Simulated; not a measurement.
Consider the ligand exchange at a B–C bond: `B/C(Br)=C\F` + `[NH2][AlH][Cl]` → `B[NH][AlH][Cl]` + `F/C=C/Br`.

Program: an electronic-structure code. Geometries: PBE0-D4/def2-TZVP. ΔE: electronic, gas phase. CCSD(T)/CBS is the MP2 limit (def2-TZVPP, def2-QZVPP) plus CCSD(T) − MP2 in def2-TZVPP, frozen cores. Double bonds are as drawn, so ΔE can hold a change between cis and trans. DFT in def2-TZVPP. For Br outer-core shells are correlated without core-valence functions, which leaves a few kJ/mol of doubt a bond. Scalar relativity is left out up to krypton. Each species was taken in one conformer, which may not be the lowest. Close contacts that the SMILES don't draw, and that count in the energies: H···Al 1.99 Å in `B[NH][AlH][Cl]`.

`B/C(Br)=C\F`:

```xyz
8

B    -0.568    0.253    1.182
C    -0.278    0.132   -0.313
Br   -1.544    0.735   -1.598
C     0.843   -0.385   -0.830
F     1.818   -0.846   -0.069
H     0.254   -0.137    1.953
H    -1.592    0.727    1.564
H     1.066   -0.479   -1.889
```

`[NH2][AlH][Cl]`:

```xyz
6

N    -0.636    0.085   -0.755
Al    0.377   -0.020    0.676
Cl    2.368   -0.627    0.413
H    -1.603    0.363   -0.747
H    -0.334   -0.124   -1.693
H    -0.172    0.323    2.106
```

`B[NH][AlH][Cl]`:

Cartesian coordinates in Å:
```
B 0.750 -0.069 -0.916
N -0.616 -0.043 -0.784
Al -0.489 -0.082 1.021
Cl -0.595 1.740 2.063
H 1.320 -0.166 0.200
H 1.458 -0.013 -1.872
H -1.261 0.053 -1.548
H -0.566 -1.419 1.837
```

`F/C=C/Br`:

Cartesian coordinates in Å:
```
F -0.421 -1.691 -0.595
C 0.107 -0.469 -0.513
C -0.173 0.320 0.506
Br 0.561 2.035 0.633
H 0.756 -0.223 -1.344
H -0.829 0.028 1.314
```

| level | ΔE (kcal/mol) |
| --- | --- |
| RPA@PBE/def2-TZVPP | -20.0 |
| HF/def2-SVP | -18.7 |

(1) What does CCSD(T)/CBS give? (Best estimate.)

Largest T1 diagnostic among the species: 0.012.

Results:

(1) The program gave: -20.5 kcal/mol. The listed levels differ from it by 0.5, 1.8 kcal/mol.

Leaving LDA and LC-ωPBE aside and taking each functional with its dispersion term where it has one, the values, not all of them listed here, spread over 2.7 kcal/mol, from HSE06-D4 to BLYP-D4. LDA lies −2.6 kcal/mol from PBE without D4. In def2-TZVPP, CCSD(T) changes the Hartree–Fock value by −4.1 kcal/mol (the triples alone add −0.4 kcal/mol) and MP2 changes it by −3.4 kcal/mol.

CCSD(T)/CBS has its own doubt, a few kJ/mol and more with outer-core shells, so smaller differences from it don't rank the levels.

Wall times of runs on species here (6 to 8 atoms): HSE06-D4/def2-TZVPP single point, 1.2 s on 2 threads; LC-wPBE/def2-TZVPP single point (3 runs), 1.6 to 2.6 s each on 2 to 4 threads; PBE0-D4/def2-TZVPP single point (4 runs), 1.1 to 3.6 s each on 2 to 4 threads; MP2/def2-QZVPP single point (4 runs), 4.4 to 23 s each on 2 to 4 threads; PBE0-D4/def2-TZVP relaxation (4 runs), 15 to 74 s each on 2 to 4 threads; PBE0-D4/def2-TZVP vibrational analysis (4 runs), 23 to 97 s each on 2 to 4 threads. They ran on various Arm Neoverse and Intel Xeon processors (where recorded). Some hosts were shared, and the program was a development build.
